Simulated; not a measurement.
Relaxation of [TiCl3(OH)]+ (ligands placed rigidly round Ti1: trigonal monopyramidal). Method: PBE0/def2-TZVP, unrestricted.

Input:
```yaml
crystal:
  periodic: [false, false, false]
  atoms:
    - { symbol: Ti, position_ang: [0.1742, 0.3165, -0.3614] }
    - { symbol: Cl, position_ang: [0.1742, 0.3165, 1.7642] }
    - { symbol: Cl, position_ang: [2.3037, 0.3165, -0.3614] }
    - { symbol: Cl, position_ang: [-0.8894, 2.1587, -0.3614] }
    - { symbol: O, position_ang: [-0.6598, -1.128, -0.3614] }
    - { symbol: H, position_ang: [-1.1031, -1.9801, -0.3186] }
basis:
  gaussian: { orbitals: def2-TZVP }
hamiltonian:
  xc: pbe0
total_charge: 1
magnetization:
  spin_polarized: true
  initial_magnetization: 1
relax:
  f_tol: 0.004
  max_steps: 150
  escape_saddle: false
```

Output:

```
[...]
relax step   7: F+E_penalty+E_count = -62724.97319365 eV  Δ(F+E_penalty+E_count) = -3.605e-2 eV  max|allowed force component| = 5.269e-1 eV/Å  Δτ_max = 0.2000 Å  (51 SCF iters, accepted)
these checks for a lower state are left out or cut short: starts, cluster_reference, orbital_swaps, neighbouring_geometries, increment
integrals: 0.16 GiB planned
1465 factors; their error is unknown
mean field: 2.03 GiB planned
mean field -62724.99290958 eV, -2305.1009728997 hartree, gradient 3.5e-5 eV, S^2 0.762346; 0 other end points of the search recorded, 0 dependent functions left out
the calculation of the forces begins
reference -62724.99294418 eV, -2305.1009741713 hartree; 41, 40 occupied and 152, 153 virtual orbitals, 1465 factors
relax step   8: F+E_penalty+E_count = -62724.99290958 eV  Δ(F+E_penalty+E_count) = -1.972e-2 eV  max|allowed force component| = 9.563e-2 eV/Å  Δτ_max = 0.0623 Å  (48 SCF iters, accepted)
these checks for a lower state are left out or cut short: starts, cluster_reference, orbital_swaps, neighbouring_geometries, increment
integrals: 0.16 GiB planned
1465 factors; their error is unknown
mean field: 2.03 GiB planned
mean field evaluation 128: about -62724.9948 eV, gradient 3.5e-5 eV
mean field -62724.99480053 eV, -2305.1010423908 hartree, gradient 2.3e-5 eV, S^2 0.762337; 0 other end points of the search recorded, 0 dependent functions left out
the calculation of the forces begins
reference -62724.99483512 eV, -2305.1010436622 hartree; 41, 40 occupied and 152, 153 virtual orbitals, 1465 factors
relax step   9: F+E_penalty+E_count = -62724.99480053 eV  Δ(F+E_penalty+E_count) = -1.891e-3 eV  max|allowed force component| = 1.218e-1 eV/Å  Δτ_max = 0.0187 Å  (46 SCF iters, accepted)
these checks for a lower state are left out or cut short: starts, cluster_reference, orbital_swaps, neighbouring_geometries, increment
integrals: 0.16 GiB planned
1465 factors; their error is unknown
mean field: 2.03 GiB planned
mean field -62724.99894988 eV, -2305.1011948766 hartree, gradient 2.1e-5 eV, S^2 0.762363; 0 other end points of the search recorded, 0 dependent functions left out
the calculation of the forces begins
reference -62724.99898452 eV, -2305.1011961499 hartree; 41, 40 occupied and 152, 153 virtual orbitals, 1465 factors
relax step  10: F+E_penalty+E_count = -62724.99894988 eV  Δ(F+E_penalty+E_count) = -4.149e-3 eV  max|allowed force component| = 9.189e-2 eV/Å  Δτ_max = 0.0397 Å  (46 SCF iters, accepted)
these checks for a lower state are left out or cut short: starts, cluster_reference, orbital_swaps, neighbouring_geometries, increment
integrals: 0.16 GiB planned
1465 factors; their error is unknown
mean field: 2.03 GiB planned
mean field -62724.99905614 eV, -2305.1011987816 hartree, gradient 1.9e-5 eV, S^2 0.762354; 0 other end points of the search recorded, 0 dependent functions left out
the calculation of the forces begins
reference -62724.99909079 eV, -2305.1012000550 hartree; 41, 40 occupied and 152, 153 virtual orbitals, 1465 factors
relax step  11: F+E_penalty+E_count = -62724.99905614 eV  Δ(F+E_penalty+E_count) = -1.063e-4 eV  max|allowed force component| = 9.860e-2 eV/Å  Δτ_max = 0.0052 Å  (36 SCF iters, accepted)
these checks for a lower state are left out or cut short: starts, cluster_reference, orbital_swaps, neighbouring_geometries, increment
integrals: 0.16 GiB planned
1465 factors; their error is unknown
mean field: 2.02 GiB planned
mean field -62724.99328611 eV, -2305.1009867372 hartree, gradient 3.0e-5 eV, S^2 0.762310; 0 other end points of the search recorded, 0 dependent functions left out
the calculation of the forces begins
reference -62724.99332108 eV, -2305.1009880222 hartree; 41, 40 occupied and 152, 153 virtual orbitals, 1465 factors
relax step  12: F+E_penalty+E_count = -62724.99328611 eV  Δ(F+E_penalty+E_count) = +5.770e-3 eV  max|allowed force component| = 6.429e-1 eV/Å  Δτ_max = 0.1466 Å  (46 SCF iters, rejected (line search))
these checks for a lower state are left out or cut short: starts, cluster_reference, orbital_swaps, neighbouring_geometries, increment
integrals: 0.16 GiB planned
1465 factors; their error is unknown
mean field: 2.03 GiB planned
mean field -62724.99990491 eV, -2305.1012299734 hartree, gradient 2.2e-5 eV, S^2 0.762400; 0 other end points of the search recorded, 0 dependent functions left out
the calculation of the forces begins
reference -62724.99993970 eV, -2305.1012312519 hartree; 41, 40 occupied and 152, 153 virtual orbitals, 1465 factors
relax step  13: F+E_penalty+E_count = -62724.99990491 eV  Δ(F+E_penalty+E_count) = -8.488e-4 eV  max|allowed force component| = 1.482e-1 eV/Å  Δτ_max = 0.0631 Å  (46 SCF iters, accepted)
these checks for a lower state are left out or cut short: starts, cluster_reference, orbital_swaps, neighbouring_geometries, increment
integrals: 0.16 GiB planned
1465 factors; their error is unknown
mean field: 2.03 GiB planned
mean field evaluation 160: about -62724.7626 eV, gradient 4.4e-2 eV
mean field -62725.00040702 eV, -2305.1012484255 hartree, gradient 2.0e-5 eV, S^2 0.762410; 0 other end points of the search recorded, 0 dependent functions left out
the calculation of the forces begins
reference -62725.00044184 eV, -2305.1012497053 hartree; 41, 40 occupied and 152, 153 virtual orbitals, 1465 factors
relax step  14: F+E_penalty+E_count = -62725.00040702 eV  Δ(F+E_penalty+E_count) = -5.021e-4 eV  max|allowed force component| = 7.171e-2 eV/Å  Δτ_max = 0.0762 Å  (45 SCF iters, accepted)
these checks for a lower state are left out or cut short: starts, cluster_reference, orbital_swaps, neighbouring_geometries, increment
integrals: 0.16 GiB planned
1465 factors; their error is unknown
mean field: 2.03 GiB planned
mean field -62725.00102313 eV, -2305.1012710673 hartree, gradient 2.2e-5 eV, S^2 0.762377; 0 other end points of the search recorded, 0 dependent functions left out
the calculation of the forces begins
reference -62725.00105792 eV, -2305.1012723456 hartree; 41, 40 occupied and 152, 153 virtual orbitals, 1465 factors
relax step  15: F+E_penalty+E_count = -62725.00102313 eV  Δ(F+E_penalty+E_count) = -6.161e-4 eV  max|allowed force component| = 6.897e-3 eV/Å  Δτ_max = 0.0178 Å  (45 SCF iters, accepted)
these checks for a lower state are left out or cut short: starts, cluster_reference, orbital_swaps, neighbouring_geometries, increment
integrals: 0.16 GiB planned
1465 factors; their error is unknown
mean field: 2.03 GiB planned
mean field -62725.00101133 eV, -2305.1012706338 hartree, gradient 2.1e-5 eV, S^2 0.762372; 0 other end points of the search recorded, 0 dependent functions left out
the calculation of the forces begins
reference -62725.00104611 eV, -2305.1012719117 hartree; 41, 40 occupied and 152, 153 virtual orbitals, 1465 factors
relax step  16: F+E_penalty+E_count = -62725.00101133 eV  Δ(F+E_penalty+E_count) = +1.180e-5 eV  max|allowed force component| = 2.377e-2 eV/Å  Δτ_max = 0.0019 Å  (37 SCF iters, rejected (line search))
these checks for a lower state are left out or cut short: starts, cluster_reference, orbital_swaps, neighbouring_geometries, increment
integrals: 0.16 GiB planned
1465 factors; their error is unknown
mean field: 2.03 GiB planned
mean field -62725.00102731 eV, -2305.1012712208 hartree, gradient 1.5e-5 eV, S^2 0.762372; 0 other end points of the search recorded, 0 dependent functions left out
the calculation of the forces begins
reference -62725.00106209 eV, -2305.1012724991 hartree; 41, 40 occupied and 152, 153 virtual orbitals, 1465 factors
relax step  17: F+E_penalty+E_count = -62725.00102731 eV  Δ(F+E_penalty+E_count) = -4.177e-6 eV  max|allowed force component| = 1.700e-3 eV/Å  Δτ_max = 0.0009 Å  (36 SCF iters, accepted)
integrals: 0.16 GiB planned
1465 factors; their error is unknown
mean field: 2.03 GiB planned
mean field evaluation 192: about -62724.7366 eV, gradient 2.6e0 eV
mean field -62725.00102731 eV, -2305.1012712208 hartree, gradient 1.6e-5 eV, S^2 0.762372; 3 other end points of the search recorded, 0 dependent functions left out
the calculation of the forces begins
reference -62725.00106209 eV, -2305.1012724991 hartree; 41, 40 occupied and 152, 153 virtual orbitals, 1465 factors
Total energy: -62725.00106209 eV, -2305.1012724991 hartree
Atom 0 at     0.249982     0.150524    -0.013750 Å, force    -0.000663    -0.001700    -0.000403 eV/Å
Atom 1 at    -0.029783     0.957500     2.079992 Å, force    -0.000075    -0.000376    -0.000459 eV/Å
Atom 2 at     2.240763     0.127451    -0.744303 Å, force     0.000396     0.000366     0.000140 eV/Å
Atom 3 at    -0.858902     2.110161    -0.219251 Å, force    -0.000188     0.000756     0.000138 eV/Å
Atom 4 at    -0.662235    -1.241436    -0.384038 Å, force     0.001107     0.001663     0.000107 eV/Å
Atom 5 at    -0.940025    -2.104100    -0.718650 Å, force    -0.000577    -0.000710     0.000477 eV/Å
Dipole moment:    -0.286485    -0.480528    -0.137901 e Å
```

Vibrations at the relaxed geometry, end of the output:

```
mean field -62725.00099423 eV, -2305.1012700054 hartree, gradient 2.7e-6 eV, S^2 0.762371; 0 other end points of the search recorded, 0 dependent functions left out
the calculation of the forces begins
reference -62725.00102898 eV, -2305.1012712822 hartree; 41, 40 occupied and 152, 153 virtual orbitals, 1465 factors
Total energy: -62725.00105049 eV, -2305.1012720726 hartree
Atom 0 at     0.249982     0.150524    -0.013750 Å, force    -0.000556    -0.001844    -0.000515 eV/Å
Atom 1 at    -0.029783     0.957500     2.079992 Å, force    -0.000106    -0.000360    -0.000387 eV/Å
Atom 2 at     2.240763     0.127451    -0.744303 Å, force     0.000351     0.000321     0.000149 eV/Å
Atom 3 at    -0.858901     2.110161    -0.219251 Å, force    -0.000281     0.000948     0.000146 eV/Å
Atom 4 at    -0.662235    -1.241436    -0.384038 Å, force     0.001171     0.001648     0.000128 eV/Å
Atom 5 at    -0.940025    -2.104100    -0.718650 Å, force    -0.000579    -0.000714     0.000480 eV/Å
Dipole moment:    -0.286485    -0.480528    -0.137899 e Å
Vibrations: 79.68 110.66 117.18 155.89 180.35 296.79 328.27 407.56 408.13 551.98 916.56 3822.11 cm⁻¹, zero-point energy 0.457203 eV
```

Outcome: the intended bonds are there, in a shape that is four-coordinate with largest angles of 116° and 116°, with a short Cl···Cl contact of 2.70 Å; minimum. The multiplicity was held at 2; other spin states were not compared, and one may lie lower. <S²> = 0.76. Bonds are judged by distance (1.2 times the sum of covalent radii, 1.32 for bridging hydrogen, 1.5 where pieces are held stiffly; atoms across a flat four-ring of two O, N, S or halogen bridges, and doubly bridged s-block atoms, are not joined).
